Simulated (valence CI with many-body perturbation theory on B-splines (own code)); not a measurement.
# Level structure of Ac⁷⁺

Calculated by valence CI with perturbative core correlation (CI+MBPT): four valence electrons over a frozen Dirac-Fock core [Xe] 4f14 5d10, a basis of 11 s, 11 p, 9 d, 7 f, 5 g, 2 h, 1 i functions for each j, with the one-electron correlation potential Σ1, the two-electron term Σ2, the three-electron term Σ3, Breit, model QED; selected CI, second order for the rest, scaled by the run's own slope (own B-spline code, finite nucleus).

No measured levels were compared; by estimate levels hold to about 250 cm⁻¹ or 0.2 % of their energy and the worst to 1 %, as in measured heavy ions of charge 2 to 7; those with d or f electrons hold less well. Core correlation moves these levels by up to 16000 cm⁻¹, and in measured spectra 5 to 20 % of such shifts remained as error; rates that hang on mixing are uncertain with them.

Levels 1 to 45 of 81, with energies above the lowest level, (6s^2 6p1/2^2) J=0. "Leading %" is the weight of the configuration and term that name the level; weights of strongly mixed levels are sums over their largest components and can fall short. In the jj column 3d3/2^4 stands for four electrons in 3d with j = 3/2. Lifetimes count E1, E2, E3, M1 and M2 decay at the calculated energies, and are blank where another channel may lead or the interval is too uncertain; long ones can be off by a factor of two.

| No. | Configuration | Term | J | E (eV) | Leading % | Lifetime | Second component | Leading jj |
| --- | --- | --- | --- | --- | --- | --- | --- | --- |
| 1 | 6s2 6p2 | 3P | 0 | 0.000 | 74 |  | 25 % 6s2 6p2 1S | 6s^2 6p1/2^2 (98 %) |
| 2 | 6s2 6p2 | 3P | 1 | 7.779 | 98 | 309 μs |  | 6s^2 6p1/2 6p3/2 (98 %) |
| 3 | 6s2 6p2 | 1D | 2 | 8.592 | 59 | 4.58 ms | 39 % 6s2 6p2 3P | 6s^2 6p1/2 6p3/2 (97 %) |
| 4 | 6s2 6p2 | 3P | 2 | 17.071 | 59 | 140 μs | 38 % 6s2 6p2 1D | 6s^2 6p3/2^2 (96 %) |
| 5 | 6s2 6p2 | 1S | 0 | 19.189 | 73 | 83.4 μs | 25 % 6s2 6p2 3P | 6s^2 6p3/2^2 (96 %) |
| 6 | 5f 6s2 6p | 3G | 3 | 23.208 | 69 | 915 μs | 22 % 5f 6s2 6p 1F | 5f5/2 6s^2 6p1/2 (98 %) |
| 7 | 5f 6s2 6p | 3D | 3 | 24.250 | 45 | 141 μs | 34 % 5f 6s2 6p 3F | 5f7/2 6s^2 6p1/2 (97 %) |
| 8 | 5f 6s2 6p | 3F | 2 | 24.392 | 56 | 20.9 μs | 21 % 5f 6s2 6p 1D | 5f5/2 6s^2 6p1/2 (95 %) |
| 9 | 6s 6p3 | 5S° | 2 | 24.414 | 45 | 1.50 ns | 36 % 6s 6p3 3P° | 6s 6p1/2^2 6p3/2 (89 %) |
| 10 | 5f 6s2 6p | 3G | 4 | 24.541 | 47 | 201 μs | 29 % 5f 6s2 6p 3F | 5f7/2 6s^2 6p1/2 (97 %) |
| 11 | 6s 6p3 | 3D° | 1 | 27.075 | 45 | 135 ps | 20 % 6s 6p3 3P° | 6s 6p1/2^2 6p3/2 (84 %) |
| 12 | 6s 6p3 | 3D° | 2 | 31.322 | 41 | 10.4 ns | 35 % 6s 6p3 5S° | 6s 6p1/2 6p3/2^2 (78 %) |
| 13 | 6s2 6p 6d | 3F° | 2 | 31.640 | 63 | 1.30 ns | 24 % 6s2 6p 6d 1D° | 6s^2 6p1/2 6d3/2 (90 %) |
| 14 | 5f 6s2 6p | 1F | 3 | 31.801 | 39 | 12.5 μs | 32 % 5f 6s2 6p 3F | 5f5/2 6s^2 6p3/2 (90 %) |
| 15 | 5f 6s2 6p | 3F | 4 | 32.286 | 55 | 51.1 μs | 42 % 5f 6s2 6p 3G | 5f7/2 6s^2 6p3/2 (52 %) |
| 16 | 5f 6s2 6p | 3G | 5 | 32.680 | 98 | 320 μs |  | 5f7/2 6s^2 6p3/2 (98 %) |
| 17 | 5f 6s2 6p | 3D | 2 | 32.705 | 54 | 13.6 μs | 37 % 5f 6s2 6p 3F | 5f5/2 6s^2 6p3/2 (95 %) |
| 18 | 6s 6p3 | 3D° | 3 | 32.762 | 65 | 1.29 ns | 16 % 6s2 6p 6d 3D° | 6s 6p1/2 6p3/2^2 (65 %) |
| 19 | 5f 6s2 6p | 3D | 3 | 32.861 | 52 | 2.82 μs | 26 % 5f 6s2 6p 3F | 5f7/2 6s^2 6p3/2 (90 %) |
| 20 | 5f 6s2 6p | 3D | 1 | 33.159 | 98 | 20.5 μs |  | 5f5/2 6s^2 6p3/2 (98 %) |
| 21 | 5f 6s2 6p | 1G | 4 | 33.818 | 74 | 27.1 μs | 14 % 5f 6s2 6p 3F | 5f5/2 6s^2 6p3/2 (51 %) |
| 22 | 6s2 6p 6d | 3D° | 1 | 33.994 | 49 | 21.2 ps | 18 % 6s2 6p 6d 1P° | 6s^2 6p1/2 6d3/2 (77 %) |
| 23 | 5f 6s2 6p | 1D | 2 | 34.530 | 68 | 3.97 μs | 23 % 5f 6s2 6p 3D | 5f7/2 6s^2 6p3/2 (94 %) |
| 24 | 6s2 6p 6d | 3P° | 2 | 34.833 | 30 | 48.7 ps | 21 % 6s 6p3 3D° | 6s^2 6p1/2 6d5/2 (65 %) |
| 25 | 6s2 6p 6d | 3F° | 3 | 34.867 | 48 | 71.1 ps | 26 % 6s 6p3 3D° | 6s^2 6p1/2 6d5/2 (63 %) |
| 26 | 6s 6p3 | 3P° | 0 | 34.908 | 92 | 239 ps | 5 % 6s2 6p 6d 3P° | 6s 6p1/2 6p3/2^2 (92 %) |
| 27 | 6s 6p3 | 3P° | 1 | 35.931 | 39 | 64.0 ps | 26 % 6s 6p3 3D° | 6s 6p1/2 6p3/2^2 (78 %) |
| 28 | 6s 6p3 | 1D° | 2 | 36.491 | 51 | 41.1 ps | 11 % 6s2 6p 6d 3D° | 6s 6p1/2 6p3/2^2 (64 %) |
| 29 | 6s 6p3 | 3S° | 1 | 36.972 | 36 | 39.7 ps | 24 % 6s 6p3 1P° | 6s 6p1/2 6p3/2^2 (86 %) |
| 30 | 5f 6s 6p2 | 5G° | 2 | 39.788 | 52 | 882 ps | 25 % 5f 6s 6p2 3F° | 5f5/2 6s 6p1/2^2 (85 %) |
| 31 | 5f 6s 6p2 | 5G° | 3 | 40.073 | 32 | 869 ps | 19 % 5f 6s 6p2 3F° | 5f5/2 6s 6p1/2^2 (67 %) |
| 32 | 5f 6s 6p2 | 5D° | 4 | 40.673 | 28 | 1.24 ns | 21 % 5f 6s 6p2 5F° | 5f7/2 6s 6p1/2^2 (88 %) |
| 33 | 6s2 6p 7s | 3P° | 0 | 40.695 | 97 | 43.4 ps |  | 6s^2 6p1/2 7s (97 %) |
| 34 | 6s2 6p 7s | 3P° | 1 | 40.833 | 63 | 34.4 ps | 30 % 6s2 6p 7s 1P° | 6s^2 6p1/2 7s (93 %) |
| 35 | 6s2 6p 6d | 1D° | 2 | 41.448 | 28 | 990 ps | 26 % 6s2 6p 6d 3P° | 6s^2 6p3/2 6d5/2 (59 %) |
| 36 | 6s2 6p 6d | 3F° | 4 | 41.945 | 96 | 2.25 ns |  | 6s^2 6p3/2 6d5/2 (96 %) |
| 37 | 6s2 6p 6d | 3D° | 2 | 41.963 | 46 | 22.1 ps | 18 % 6s2 6p 6d 1D° | 6s^2 6p3/2 6d3/2 (81 %) |
| 38 | 5f 6s 6p2 | 3G° | 3 | 42.070 | 23 | 111 ps | 15 % 5f 6s 6p2 1F° | 5f7/2 6s 6p1/2^2 (52 %) |
| 39 | 6s2 6p 6d | 3P° | 1 | 42.242 | 48 | 22.4 ps | 29 % 6s2 6p 6d 3D° | 6s^2 6p3/2 6d3/2 (82 %) |
| 40 | 6s2 6p 6d | 3D° | 3 | 42.265 | 25 | 34.5 ps | 25 % 6s2 6p 6d 3F° | 6s^2 6p3/2 6d3/2 (57 %) |
| 41 | 6s2 6p 6d | 3P° | 0 | 42.527 | 90 | 25.3 ps | 4 % 6s 6p3 3P° | 6s^2 6p3/2 6d3/2 (90 %) |
| 42 | 6s2 6p 6d | 1P° | 1 | 44.682 | 45 | 70.5 ps | 24 % 6s2 6p 6d 3P° | 6s^2 6p3/2 6d5/2 (71 %) |
| 43 | 6s2 6p 6d | 1F° | 3 | 44.693 | 54 | 26.0 ps | 34 % 6s2 6p 6d 3D° | 6s^2 6p3/2 6d5/2 (74 %) |
| 44 | 6s 6p3 | 3P° | 2 | 45.103 | 25 | 34.6 ps | 18 % 6s2 6p 6d 3P° | 6s 6p3/2^3 (46 %) |
| 45 | 5f 6s 6p2 | 5G° | 3 | 46.147 | 44 | 533 ps | 17 % 5f 6s 6p2 5D° | 5f5/2 6s 6p1/2 6p3/2 (90 %) |

Where two levels of one J and parity lie close, their mixing, g and order are uncertain.

The ionisation energy to 6s2 6p 2P°_1/2 of the next ion comes out as 101.04 eV (NIST: 98.9 ± 2.1 eV (theoretical)). All 81 levels together are meant to be complete up to 50.347 eV.

The run behind this took 7.7 min (wall time) on one thread of Intel Xeon at 2.3 GHz. The host was shared with other jobs.
